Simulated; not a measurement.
I2Sb (SMILES [I][Sb+][I]), charge +1, singlet, geometry from GFN2-xTB (core potentials on I, Sb); WB97X/def2-SV(P).

A correct input:

The program was given this input:
Input:
```yaml
crystal:
  periodic: [false, false, false]
  atoms:
    - {symbol: Sb, position_ang: [0.99636671, 0.49528087, 0.28094358]}
    - {symbol: I, position_ang: [-0.84063518, 1.26437259, -1.50307590]}
    - {symbol: I, position_ang: [-0.11813279, -1.74096362, 1.23273397]}
basis:
  gaussian:
    orbitals: def2-SV_P_.json
hamiltonian:
  xc: {name: wB97X}
total_charge: 1
```
The basis file holds def2-SV(P) in the JSON format of the Basis Set Exchange.

It converges to -835.55347 Eh.

Edit:
```diff
 total_charge: 1
+magnetization: {spin_polarized: true, initial_magnetization: 2}
```

Question: Predict the outcome of the edited job.

Answer: 2 unpaired electrons were typed, another state of the same parity. The run ends without an error, but with the wrong result: -835.49311 Eh against -835.55347 Eh for the correct input (37.88 kcal/mol). Signs: <S^2> 2.01 in place of 0.00.

Edit:
```diff
   atoms:
-    - {symbol: Sb, position_ang: [0.99636671, 0.49528087, 0.28094358]}
+    - {symbol: Sb, position: [0.99636671, 0.49528087, 0.28094358]}
```

Question: Predict the outcome of the edited job.

Answer: position was typed without its unit. The program stops before any SCF cycle: `Error: invalid value for 'crystal.atoms': an atom of a molecule in open space has symbol and position_ang alone`.

Edit:
Input:
```diff
 hamiltonian:
-  xc: {name: wB97X}
+  xc: {name: wB7X}
 total_charge: 1
```

Question: What does the program do after this edit?

Answer: The functional is misspelt as wB7X. The program stops before any SCF cycle: `Error: YAML parse error: error: line 11 column 7: hamiltonian.xc: no functional is named "wB7X"; the names, which are not case-sensitive, are SVWN5, SPW92, PBE, PBE0, PBEsol, revPBE, revPBE0, RPBE, rPW86-PBE, HSE06, wPBEh, LC-wPBE, HISS, HF, BLYP, B3LYP, B3LYP`.

Edit:
```diff
 total_charge: 1
+scf: {max_iter: 200}
```

Question: Predict the outcome of the edited job.

Answer: A plane-wave key was typed in a Gaussian-basis run. The program stops before any SCF cycle: `Error: invalid value for 'basis.gaussian': such a run doesn't read scf.max_iter; remove what it names`.
